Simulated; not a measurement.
`F[SiH]([SiH3])O[SiH3]` + H–F → `F[SiH](F)O[SiH3]` + SiH₄ at 700 K and 1 bar (cleavage of the Si–Si bond).

Computed with an electronic-structure code on PBE0-D4/def2-TZVP structures; ΔE is electronic, products minus reactants. CCSD(T)/CBS adds triple-zeta CCSD(T) − MP2 to the extrapolated MP2 energy (def2 sets, frozen cores). This one scheme is used for every species. Each species was taken in one conformer, which may not be the lowest.

| species | CCSD(T)/CBS energy (Eh) | H − E (kJ/mol) | S (J/(mol·K)) |
| --- | --- | --- | --- |
| `F[SiH]([SiH3])O[SiH3]` | -1046.55730 | 273.9 | 559.2 |
| H–F | -100.39570 | 45.2 | 198.5 |
| `F[SiH](F)O[SiH3]` | -855.55648 | 195.3 | 488.8 |
| SiH₄ | -291.46306 | 115.5 | 252.9 |

H − E and S are ideal-gas, rigid-rotor, harmonic terms from PBE0-D4/def2-TZVP, for one conformer and one mirror image of each species. 1 Eh = 2625.50 kJ/mol, R = 8.31446 J/(mol·K).

Problem. By hand: ΔE, ΔH, ΔS and ΔG.

Solution. ΔE = (-855.55648) + (-291.46306) − (-1046.55730) − (-100.39570) = -0.06654 Eh = -174.7 kJ/mol. Δ(H − E) = 195.3 + 115.5 − 273.9 − 45.2 = -8.3, so ΔH = -183.0 kJ/mol. ΔS = 488.8 + 252.9 − 559.2 − 198.5 = -16.0 J/(mol·K). ΔG = -183.0 − 700 × (-16.0)/1000 = -171.8 kJ/mol.

Problem. By hand: the equilibrium constant, and the temperature at which ΔG would vanish if ΔH and ΔS stayed fixed.

Solution. log₁₀ K = −ΔG/(RT ln 10) = 12.8. ΔG = 0 at ΔH/ΔS = 11438 K, far beyond where these terms or the molecules hold.

ΔH outweighs TΔS. A doubt of 5 kJ/mol in ΔE shifts log₁₀ K by 0.4 here. Other conformers and mirror images would add mixing entropy, several J/(mol·K) or more a flexible species. Modes under 60 cm⁻¹, often nearly free rotors, make the harmonic entropy too high. These are equilibria of isolated gas molecules and say nothing of rates. Largest T1 diagnostic: 0.013 (customary marks: 0.02 for closed shells, 0.045 for open ones).

Wall times of runs on species here (2 to 12 atoms): PBE0-D4/def2-TZVP relaxation (4 runs), 0.76 to 78 s each; PBE0-D4/def2-TZVP vibrational analysis (4 runs), 1.2 s to 3.5 min each. They ran on 2 to 4 threads of Arm Neoverse V1 or Intel Xeon Platinum 8375C (where recorded). Some hosts were shared, so the times are rough. The program was a development build.
